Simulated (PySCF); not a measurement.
C2H5ClMg, singlet, geometry from GFN2-xTB (such geometries of metal compounds can be far from the true shape); HF/6-31G*, ddCOSMO(dimethylsulfoxide) run with PySCF.

PySCF was given this input:
```python
from pyscf import gto, scf, solvent

mol = gto.M(
    atom='''
Mg    0.574566   -0.460035    0.749933
Cl    0.368747    1.691822    0.657781
C    -0.364057   -1.786980   -0.600472
C    -1.079242   -0.924923   -1.624034
H    -1.080624   -2.422447   -0.077807
H     0.368321   -2.427754   -1.093202
H    -0.370824   -0.294810   -2.167807
H    -1.815668   -0.276680   -1.142260
H    -1.604892   -1.547437   -2.353367
''',
    basis='6-31g*',
    charge=0,
    spin=0,
    verbose=4,
)

mf = scf.RHF(mol)
mf = mf.ddCOSMO()
mf.with_solvent.eps = 46.826
mf.kernel()
```

### Question
Predict the main parts of the log of this PySCF run.

### Answer

```
PySCF version 2.14.0

[INPUT] verbose = 4
[INPUT] num. atoms = 9
[INPUT] num. electrons = 46
[INPUT] charge = 0
[INPUT] spin (= nelec alpha-beta = 2S) = 0
[INPUT] symmetry False subgroup None
[INPUT] Mole.unit = angstrom
[INPUT] Symbol           X                Y                Z      unit          X                Y                Z       unit  Magmom
[INPUT]  1 Mg     0.574566000000  -0.460035000000   0.749933000000 AA    1.085772380487  -0.869340157714   1.417167981773 Bohr   0.0
[INPUT]  2 Cl     0.368747000000   1.691822000000   0.657781000000 AA    0.696830839255   3.197080231514   1.243025939943 Bohr   0.0
[INPUT]  3 C     -0.364057000000  -1.786980000000  -0.600472000000 AA   -0.687968023731  -3.376902790075  -1.134727625470 Bohr   0.0
[INPUT]  4 C     -1.079242000000  -0.924923000000  -1.624034000000 AA   -2.039471802128  -1.747851156311  -3.068979476982 Bohr   0.0
[INPUT]  5 H     -1.080624000000  -2.422447000000  -0.077807000000 AA   -2.042083403632  -4.577761381274  -0.147033920574 Bohr   0.0
[INPUT]  6 H      0.368321000000  -2.427754000000  -1.093202000000 AA    0.696025815926  -4.587790157817  -2.065852378827 Bohr   0.0
[INPUT]  7 H     -0.370824000000  -0.294810000000  -2.167807000000 AA   -0.700755800416  -0.557110158783  -4.096561520915 Bohr   0.0
[INPUT]  8 H     -1.815668000000  -0.276680000000  -1.142260000000 AA   -3.431115253137  -0.522849424145  -2.158558563046 Bohr   0.0
[INPUT]  9 H     -1.604892000000  -1.547437000000  -2.353367000000 AA   -3.032806339505  -2.924232125019  -4.447219100589 Bohr   0.0

nuclear repulsion = 167.934442376375
number of shells = 38
number of NR pGTOs = 176
number of NR cGTOs = 74
basis = 6-31g*
ecp = {}

******** <class 'pyscf.solvent._attach_solvent.ddCOSMORHF'> ********
method = ddCOSMORHF
initial guess = minao
damping factor = 0
level_shift factor = 0
DIIS = <class 'pyscf.scf.diis.CDIIS'>
diis_start_cycle = 1
diis_space = 8
diis_damp = 0
SCF conv_tol = 1e-09
SCF conv_tol_grad = None
SCF max_cycles = 50
direct_scf = True
direct_scf_tol = 1e-13
******** <class 'pyscf.solvent.ddcosmo.ddCOSMO'> ********
lebedev_order = 17 (110 grids per sphere)
lmax = 6
eta = 0.1
eps = 46.826
frozen = False
equilibrium_solvation = False
radial grids:
    Treutler-Ahlrichs [JCP 102, 346 (1995); DOI:10.1063/1.469408] (M4) radial grids

becke partition: Becke, JCP 88, 2547 (1988); DOI:10.1063/1.454033
pruning grids: <function nwchem_prune>
grids dens level: 3
symmetrized grids: False
atomic radii adjust function: <function treutler_atomic_radii_adjust>
Set gradient conv threshold to 3.16228e-05
Initial guess from minao.
tot grids = 114736
ddCOSMO E_diel = -0.00545018724327263
Solvent Energy = -0.00545018724327263
init E= -738.005841449022
  HOMO = -0.220529661354554  LUMO = -0.0124026116385174  gap/eV = 5.66343
ddCOSMO E_diel = -0.0528066092650951
Solvent Energy = -0.0528066092650951
cycle= 1 E= -737.769053174391  delta_E= 0.237  |g|= 0.318  |ddm|= 2.35
  HOMO = -0.299105773105971  LUMO = 0.0787957763744256  gap/eV = 10.28322
ddCOSMO E_diel = -0.057634864375294
Solvent Energy = -0.057634864375294
cycle= 2 E= -737.815948333564  delta_E= -0.0469  |g|= 0.104  |ddm|= 0.554
  HOMO = -0.29217169574698  LUMO = 0.0840973745030951  gap/eV = 10.23880
ddCOSMO E_diel = -0.0630400216224262
Solvent Energy = -0.0630400216224262
cycle= 3 E= -737.821555894345  delta_E= -0.00561  |g|= 0.0343  |ddm|= 0.174
  HOMO = -0.299628432471482  LUMO = 0.0863495461271877  gap/eV = 10.50300
ddCOSMO E_diel = -0.0661314691057373
Solvent Energy = -0.0661314691057373
cycle= 4 E= -737.82279194741  delta_E= -0.00124  |g|= 0.0127  |ddm|= 0.0889
  HOMO = -0.29847247386753  LUMO = 0.0865952433571571  gap/eV = 10.47823
ddCOSMO E_diel = -0.0675345498535543
Solvent Energy = -0.0675345498535543
cycle= 5 E= -737.822984643419  delta_E= -0.000193  |g|= 0.00516  |ddm|= 0.037
  HOMO = -0.299926533966687  LUMO = 0.0864729383708496  gap/eV = 10.51447
ddCOSMO E_diel = -0.0683426414244975
Solvent Energy = -0.0683426414244975
cycle= 6 E= -737.823024054184  delta_E= -3.94e-05  |g|= 0.00166  |ddm|= 0.0204
  HOMO = -0.299777030689877  LUMO = 0.0865398516093601  gap/eV = 10.51222
ddCOSMO E_diel = -0.0685294035995192
Solvent Energy = -0.0685294035995192
cycle= 7 E= -737.823026857433  delta_E= -2.8e-06  |g|= 0.000304  |ddm|= 0.0065
  HOMO = -0.299799707336333  LUMO = 0.0865159188409956  gap/eV = 10.51218
ddCOSMO E_diel = -0.0685332448464128
Solvent Energy = -0.0685332448464128
cycle= 8 E= -737.823026949917  delta_E= -9.25e-08  |g|= 7.1e-05  |ddm|= 0.00124
  HOMO = -0.299793439685645  LUMO = 0.0865137339916027  gap/eV = 10.51195
ddCOSMO E_diel = -0.0685342284388385
Solvent Energy = -0.0685342284388385
cycle= 9 E= -737.823026954516  delta_E= -4.6e-09  |g|= 2.12e-05  |ddm|= 0.000301
  HOMO = -0.29979329141042  LUMO = 0.0865141154184683  gap/eV = 10.51196
ddCOSMO E_diel = -0.068533930889075
Solvent Energy = -0.068533930889075
cycle= 10 E= -737.823026954798  delta_E= -2.82e-10  |g|= 5.98e-06  |ddm|= 6.74e-05
  HOMO = -0.299793162327286  LUMO = 0.0865140688539117  gap/eV = 10.51196
ddCOSMO E_diel = -0.0685339673636615
Solvent Energy = -0.0685339673636615
Extra cycle  E= -737.823026954816  delta_E= -1.82e-11  |g|= 2.55e-06  |ddm|= 1.45e-05
converged SCF energy = -737.823026954816
```
